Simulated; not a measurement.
Reactions of `CO[SiH2][SiH2]F`.

Computed with an electronic-structure code on PBE0-D4/def2-TZVP structures; ΔE is electronic, products minus reactants. CCSD(T)/CBS adds triple-zeta CCSD(T) − MP2 to the extrapolated MP2 energy (def2 sets, frozen cores). This one scheme is used for every species. DFT in def2-TZVPP. B3LYP here is the variant with VWN-RPA as its local correlation; programs differ in this. Triplets are unrestricted, without spin–orbit coupling. For Ge outer-core shells are correlated without core-valence functions, which leaves a few kJ/mol of doubt a bond. Scalar relativity is left out up to krypton. One conformer a species, not always the lowest.

```csv
reaction,CCSD(T)/CBS(def2) (kJ/mol)
`CO[SiH2][SiH2]F` → `CO[SiH2]F` + `[SiH2]`,192
`CO[SiH2][SiH2]F` + CH₃OH → `CO[SiH2]OC` + `F[SiH3]`,-130
`CO[SiH2][SiH2]F` → `C[SiH](F)[SiH2]O`,?
`CO[SiH2][SiH2]F` → `F[SiH3]` + `CO[SiH]`,162
`CO[SiH2][SiH2]F` + H₂O → `O[SiH2][SiH2]F` + CH₃OH,5
`CO[SiH2][SiH2]F` → `FC([SiH3])O[SiH3]`,193
`CO[SiH2][SiH2]F` + HCl → `CO[SiH2]Cl` + `F[SiH3]`,?
`CO[SiH2][SiH2]F` → `[CH2]` (triplet) + `O[SiH2][SiH2]F`,380
`CO[SiH2][SiH2]F` + `[BH2][GeH2][OH]` → `[BH2][GeH2][O][SiH2]F` + `CO[SiH3]`,-145
`CO[SiH2][SiH2]F` + H₂ → `CO[SiH2][SiH3]` + H–F,?
```

**Question.** Fill in the missing values. (Estimate.)

**Answer.** The calculation gave: `CO[SiH2][SiH2]F` → `C[SiH](F)[SiH2]O`: -104.7 kJ/mol; `CO[SiH2][SiH2]F` + HCl → `CO[SiH2]Cl` + `F[SiH3]`: -128.0 kJ/mol; `CO[SiH2][SiH2]F` + H₂ → `CO[SiH2][SiH3]` + H–F: +94.9 kJ/mol.

Largest T1 diagnostic: 0.015, for `CO[SiH]`.

Wall-clock times of runs on species here (2 to 13 atoms): PBE0-D4/def2-TZVPP single point (20 runs), 0.05 to 9.1 s each; PBE0-D4/def2-TZVP vibrational analysis (17 runs), 0.15 s to 11 min each. They ran on 2 to 4 threads of various AMD EPYC, Arm Neoverse and Intel Xeon processors (where recorded). Some hosts were shared, and the program was a development build.
